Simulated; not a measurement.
`C[SiH2]Cl` + `[BH2][GeH]1[CH2][O]1` → `Cl[SiH2][GeH]1[CH2][O]1` + `BC`  (redistribution)

Calculated with an electronic-structure code (gas phase, PBE0-D4/def2-TZVP geometries, no zero-point term in ΔE). CBS: MP2 limit from def2 TZ/QZ plus the TZ coupled-cluster correction, frozen cores. This one scheme is used for every species. DFT in def2-TZVPP. B3LYP here is the variant with VWN-RPA as its local correlation; programs differ in this. For Ge outer-core shells are correlated without core-valence functions, which leaves a few kJ/mol of doubt a bond. Scalar relativity is left out up to krypton. One conformer a species, not always the lowest.

`C[SiH2]Cl`:

```xyz
8

C     0.326    0.076    0.954
Si   -0.160    0.008   -0.837
Cl   -1.936   -1.020   -1.035
H     1.269    0.619    1.065
H     0.458   -0.930    1.357
H    -0.437    0.588    1.543
H     0.854   -0.706   -1.651
H    -0.374    1.366   -1.396
```

`[BH2][GeH]1[CH2][O]1`:

Z-matrix (Å, degrees):
```
Ge
C 1 1.948
O 1 1.862 2 42.5
B 1 2.001 2 117.8 3 -94.7
H 1 1.529 2 113.2 3 91.8
H 2 1.090 1 118.9 3 107.9
H 2 1.092 1 115.7 3 -108.8
H 4 1.192 1 117.6 2 28.8
H 4 1.192 1 121.3 2 -147.2
```

`Cl[SiH2][GeH]1[CH2][O]1`:

```xyz
10

Cl    1.763   -0.352   -2.013
Si   -0.278   -0.351   -1.788
Ge   -0.736    0.288    0.443
C     0.700    0.412    1.700
O     0.138   -0.876    1.581
H    -0.864    0.620   -2.743
H    -0.785   -1.713   -2.082
H    -2.170    0.534    0.929
H     1.718    0.518    1.326
H     0.513    0.920    2.647
```

`BC`:

Cartesian coordinates in Å:
```
B -0.529 0.701 -0.037
C 0.338 -0.580 0.030
H -0.846 1.177 -1.090
H -0.847 1.282 0.963
H 0.257 -1.242 -0.834
H 1.372 -0.189 0.012
H 0.254 -1.150 0.957
```

```csv
level,ΔE (eV)
PBE-D4,-0.05
B3LYP-D4,-0.08
B2PLYP,-0.05
PBE,-0.03
r2SCAN,-0.02
SCS-MP2/def2-TZVPP,-0.07
HF/def2-QZVPP,-0.12
HF/CBS(def2),-0.12
```

Task: What does CCSD(T)/CBS give? (Best estimate.)

Result: Computed: -0.04 eV. The listed levels differ from it by -0.01, -0.04, -0.01, 0.01, 0.02, -0.03, -0.08, -0.08 eV.

Largest T1 diagnostic among the species: 0.018.

In def2-TZVPP, CCSD(T) changes the Hartree–Fock value by +0.07 eV (the triples alone add +0.02 eV) and MP2 changes it by +0.06 eV. From PBE to PBE0 (25 % exact exchange), in def2-TZVPP and without D4, ΔE moves by −0.04 eV.

CCSD(T)/CBS has its own doubt, a few kJ/mol and more with outer-core shells, so smaller differences from it don't rank the levels.

Wall-clock times of runs on species here (7 to 10 atoms): PBE-D4/def2-TZVPP single point (4 runs), 1.5 to 3.9 s each on 2 to 4 threads; PBE0-D4/def2-TZVPP single point (4 runs), 1.3 to 4.2 s each on 2 to 4 threads; CCSD(T)/def2-QZVPP single point, 6.5 s on one NVIDIA H100 GPU, with 2 threads; MP2/def2-QZVPP single point (3 runs), 19 to 32 s each on 2 to 4 threads; PBE0-D4/def2-TZVP vibrational analysis (3 runs), 38 s to 3 min each on 2 threads; CCSD(T)/def2-TZVPP single point (4 runs), 7 s to 3.8 min each on 2 to 4 threads. They ran on Arm Neoverse V1 or Arm Neoverse V2 (where recorded). Some hosts and some GPUs were shared, so the times are rough. The program was a development build.
